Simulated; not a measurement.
Neutral darmstadtium, 110 electrons, occupied as [Rn] 5f14 6d9 7s1 (a chosen configuration; the ground configuration is not known).

Method: Dirac Kohn-Sham, PW91, spin-unpolarised, spherical densities, finite nucleus; open shells fill j = l - 1/2 first; Fermi nuclear charge, rms radius 6.05 fm (estimated from 0.836 A^(1/3) + 0.57 fm); computed with a radial shooting solver on a logarithmic mesh with Libxc functionals.

Energy parts (hartree):
| part | energy |
|---|---|
| total | -45065.0301 |
| kinetic | 63031.5566 |
| electron-nucleus | -123608.0104 |
| Hartree | 16192.1548 |
| exchange-correlation | -680.7312 |

Orbitals (lengths in bohr, moments of r in powers of bohr; <r^-3> diverges for s and p1/2):
orbital,occ.,eigenvalue (hartree),<r^-3>,<r>,<r^2>
1s1/2,2,-6695.813,-,0.01017,0.0001504
2s1/2,2,-1348.021,-,0.04172,0.002141
2p1/2,2,-1312.896,-,0.03253,0.001388
2p3/2,4,-953.2542,69100,0.04556,0.002537
3s1/2,2,-358.9855,-,0.1103,0.01411
3p1/2,2,-341.7254,-,0.1021,0.01234
3p3/2,4,-255.1645,18610,0.1253,0.01831
3d3/2,4,-227.9039,3368,0.1069,0.01342
3d5/2,6,-212.7660,2277,0.1133,0.01495
4s1/2,2,-101.1680,-,0.2368,0.06356
4p1/2,2,-92.74597,-,0.2324,0.06174
4p3/2,4,-68.27846,5407,0.2750,0.08599
4d3/2,4,-55.10189,953.9,0.2666,0.08191
4d5/2,6,-51.07182,622.0,0.2781,0.08888
4f5/2,6,-33.75720,168.1,0.2577,0.07670
4f7/2,8,-32.58106,152.8,0.2630,0.07977
5s1/2,2,-25.50964,-,0.4706,0.2480
5p1/2,2,-21.78453,-,0.4790,0.2581
5p3/2,4,-14.89515,1514,0.5640,0.3571
5d3/2,4,-9.45273,239.2,0.5996,0.4076
5d5/2,6,-8.46686,152.5,0.6257,0.4437
5f5/2,6,-2.12368,29.23,0.7449,0.6487
5f7/2,8,-1.92676,26.00,0.7636,0.6824
6s1/2,2,-4.29821,-,0.9784,1.067
6p1/2,2,-3.00386,-,1.052,1.240
6p3/2,4,-1.66298,271.2,1.299,1.897
6d3/2,4,-0.26721,22.93,1.841,4.005
6d5/2,5,-0.17908,12.84,2.036,4.975
7s1/2,1,-0.29582,-,2.659,8.059
7p1/2,0,-0.08682,-,3.691,16.09

The highest occupied level is 6d5/2 at -4.873 eV. Summed over all electrons, <r^2> = 80.08 bohr^2, which gives a Langevin (diamagnetic) susceptibility term of -63.4 x 10^-6 cm^3/mol. The electron density at the nucleus is 2.917e+07 e/bohr^3. The density falls to 0.001 e/bohr^3 at r = 4.45 bohr.

Run time: the calculation behind this needed 0.3 s on one thread (processor not recorded).
